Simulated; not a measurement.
Loss of HF: C4H4F4 → C4H3F3 + HF

Species: C4H4F4 `FC1CC(F)C1(F)F`, singlet; C4H3F3 `FC1C=CC1(F)F`, singlet; HF (hydrogen fluoride), singlet. 

Shapes, held fixed at every level: PBE0-D4/def2-TZVP. Programs: an electronic-structure code. The zero-point and thermal change to 298 K, harmonic and unscaled (PBE0-D4/def2-TZVP), is -11.5 kJ/mol.

```json
{"level": "PBE-D4/def2-TZVPP", "kind": "GGA", "ΔH(298 K) (kJ/mol)": "+65.1", "less CCSD(T)/CBS estimate": "+15.4", "core time (sum over the molecules)": "24 s"}
{"level": "B3LYP-D4/def2-TZVPP", "kind": "global hybrid", "ΔH(298 K) (kJ/mol)": "+58.6", "less CCSD(T)/CBS estimate": "+8.9", "core time (sum over the molecules)": "46 s"}
{"level": "PBE0-D4/def2-TZVPP", "kind": "global hybrid", "ΔH(298 K) (kJ/mol)": "+72.9", "less CCSD(T)/CBS estimate": "+23.2", "core time (sum over the molecules)": "30 s"}
{"level": "r2SCAN0-D4/def2-TZVPP", "kind": "global hybrid", "ΔH(298 K) (kJ/mol)": "+77.0", "less CCSD(T)/CBS estimate": "+27.3", "core time (sum over the molecules)": "49 s"}
{"level": "wB97M-V/def2-TZVPP", "kind": "range-separated hybrid", "ΔH(298 K) (kJ/mol)": "+68.8", "less CCSD(T)/CBS estimate": "+19.1", "core time (sum over the molecules)": "1.8 min"}
{"level": "B2PLYP/def2-TZVPP", "kind": "double hybrid", "ΔH(298 K) (kJ/mol)": "+53.4", "less CCSD(T)/CBS estimate": "+3.7", "core time (sum over the molecules)": "58 s"}
{"level": "CCSD(T)/def2-SVP", "kind": "coupled cluster or CI", "ΔH(298 K) (kJ/mol)": "+78.7", "less CCSD(T)/CBS estimate": "+29.0", "core time (sum over the molecules)": "2.6 min"}
{"level": "CCSD(T)/CBS estimate", "kind": "coupled cluster or CI", "ΔH(298 K) (kJ/mol)": "+49.7", "less CCSD(T)/CBS estimate": "0.0", "core time (sum over the molecules)": "84 min"}
```

The highest level, CCSD(T)/CBS estimate, gives ΔH(298 K) = +49.7 kJ/mol; the levels span +49.7 to +78.7. The column of differences is taken from that level and isn't an error. No measured value is set beside it here. The CBS estimate extrapolates MP2 from def2-TZVPP and def2-QZVPP and adds CCSD(T) − MP2 in the triple-zeta set, cores frozen. CCSD(T)/CBS estimate lies outside the range of all other levels here, so it shouldn't be taken on trust. Core time is wall time times threads, on shared x86 and Arm servers, and rough.

Timing: 24 of the runs behind this (inputs of 2 to 12 atoms) needed 0.15 s to 3.1 min of wall time each (median 2.5 s), on 2 to 8 threads of Arm Neoverse V1 or Intel Xeon 6975P-C (where recorded). Of these: PBE-D4/def2-TZVPP single point (3 runs), 0.2 to 2.2 s each; PBE0-D4/def2-TZVPP single point (3 runs), 0.15 to 2.8 s each; r2SCAN0-D4/def2-TZVPP single point (3 runs), 0.45 to 4.8 s each; CCSD(T)/def2-SVP single point (3 runs), 0.15 to 17 s each; wB97M-V/def2-TZVPP single point (3 runs), 0.55 to 10 s each; PBE0-D4/def2-TZVP vibrational analysis (3 runs), 1.2 s to 3.1 min each. Each time covers all that its run computed. Some hosts were shared with other jobs. The program was a development build.
